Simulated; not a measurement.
Reactions of `O[SiH](S)S`.

Isolated molecules relaxed with PBE0-D4/def2-TZVP; ΔE leaves out vibrations. CBS: MP2 limit from def2 TZ/QZ plus the TZ coupled-cluster correction, frozen cores. This one scheme is used for every species, atoms too. Functionals use def2-TZVPP. Open shells (•) are unrestricted, without spin–orbit coupling. Spin–orbit coupling would lower the free atoms: a little for O, S, Si. Each species was taken in one conformer, which may not be the lowest.

```csv
reaction,CCSD(T)/CBS(def2) (kcal/mol)
`O[SiH](S)S` + CH₃SH → `CS[SiH](O)S` + H₂S,-1.0
`O[SiH](S)S` + H–F → `F[SiH](S)S` + H₂O,?
`O[SiH](S)S` → 4 H• + O• + 2 S• + Si•,635.4
`O[SiH](S)S` + CH₄ → `C[SiH](O)S` + H₂S,?
`O[SiH](S)S` → `O[Si]S` + H₂S,49.6
`O[SiH](S)S` + CH₃OH → `CO[SiH](O)S` + H₂S,-11.4
`O[SiH](S)S` + HCl → `S[SiH](S)Cl` + H₂O,?
`O[SiH](S)S` + H–F → `O[SiH](F)S` + H₂S,-20.7
`O[SiH](S)S` → H₂O + `S[Si]S`,53.9
`O[SiH](S)S` + H₂ → `O[SiH2]S` + H₂S,10.8
```

Fill in the missing values. (Best estimate.)

The program gave: `O[SiH](S)S` + H–F → `F[SiH](S)S` + H₂O: -8.9 kcal/mol; `O[SiH](S)S` + CH₄ → `C[SiH](O)S` + H₂S: +14.4 kcal/mol; `O[SiH](S)S` + HCl → `S[SiH](S)Cl` + H₂O: +0.7 kcal/mol.

Largest T1 diagnostic: 0.015, for `S[Si]S`.

Wall-clock times of runs on species here (2 to 11 atoms): PBE0-D4/def2-TZVPP single point (18 runs), 0.05 to 5.5 s each; PBE0-D4/def2-TZVP vibrational analysis (16 runs), 0.15 s to 2.6 min each. They ran on 2 to 4 threads of various AMD EPYC, Arm Neoverse and Intel Xeon processors (where recorded). Some hosts were shared, so the times are rough. The program was a development build.
